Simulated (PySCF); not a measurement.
PySCF was given this input:
```python
from pyscf import gto, scf, dft

mol = gto.M(
    atom='''
C    -0.000000   -0.000000   -0.483127
N     0.000000    0.000000    0.641659
H    -0.000000   -0.000000   -1.592853
''',
    basis='def2-sv(p)',
    charge=1,
    spin=1,
    verbose=4,
)

mf = dft.UKS(mol)
mf.xc = 'pbe'
mf.kernel()
mf.analyze()
```

Q: What does this run give for the total energy, HOMO energy, <S^2>, nuclear repulsion energy, number of basis functions?

A: 
```yaml
total_energy: -92.7252 Eh
HOMO energy: -19.07 eV
"<S^2>": 0.767
nuclear_repulsion_energy: 24.2786 Eh
number_of_basis_functions: 30
```

These values belong to the state on which the SCF converged: its unpaired electron sits in a σ orbital, mostly on N (²Σ⁺), whereas the known ground state of HCN⁺ is ²Π, with the hole in a π orbital. The run doesn't show which of the two is lower in PBE.
